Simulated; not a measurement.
Reactions of `CO[SiH2]N`.

Computed with an electronic-structure code on PBE0-D4/def2-TZVP structures; ΔE is electronic, products minus reactants. CBS: MP2 limit from def2 TZ/QZ plus the TZ coupled-cluster correction, frozen cores. Small cases extrapolate CCSD(T) itself. Elements past krypton have def2 core potentials. For In, Sb outer-core shells are correlated without core-valence functions, which leaves a few kJ/mol of doubt a bond. One conformer a species, not always the lowest. Close contacts that the SMILES don't draw, and that count in the energies: In···N 2.39 Å in `N[SiH2][NH][InH2]`.

Question: Order these by ΔE at CCSD(T)/CBS, lowest first. (Best estimate.)
A. `CO[SiH2]N` + BH₃ → `B[SiH2]N` + CH₃OH
B. `CO[SiH2]N` + acetic acid → `CO[SiH2]OC(C)=O` + NH₃
C. `CO[SiH2]N` + H₂ → `N[SiH3]` + CH₃OH
D. `CO[SiH2]N` + `[OH][SbH2]` → `N[SiH2][SbH][OH]` + CH₃OH
E. `CO[SiH2]N` + `[NH2][InH2]` → `N[SiH2][NH][InH2]` + CH₃OH
F. `CO[SiH2]N` + `S[SiH2]Cl` → `CO[SiH2]S[SiH2]Cl` + NH₃
G. `CO[SiH2]N` + H₂S → `N[SiH2]S` + CH₃OH
H. `CO[SiH2]N` + `[AlH2][SH]` → `N[SiH2][S][AlH2]` + CH₃OH

Answer: B (-35.5 kJ/mol), F (-8.8 kJ/mol), E (+8.2 kJ/mol), H (+35.6 kJ/mol), G (+46.3 kJ/mol), D (+83.0 kJ/mol), C (+95.5 kJ/mol), A (+132.0 kJ/mol).

Largest T1 diagnostic: 0.016, for `[NH2][InH2]`.

Extrapolated directly: `CO[SiH2]N` + H₂ → `N[SiH3]` + CH₃OH.

Wall times of runs on species here (2 to 15 atoms): PBE0-D4/def2-TZVP relaxation (19 runs), 0.15 s to 3.4 min each on 2 to 4 threads, plus one NVIDIA H100 GPU for 3 of the runs; PBE0-D4/def2-TZVP vibrational analysis (15 runs), 0.15 s to 4.5 min each on 2 to 4 threads. They ran on various AMD EPYC and Arm Neoverse processors (where recorded). Some hosts and some GPUs were shared, so the times are rough. The program was a development build.
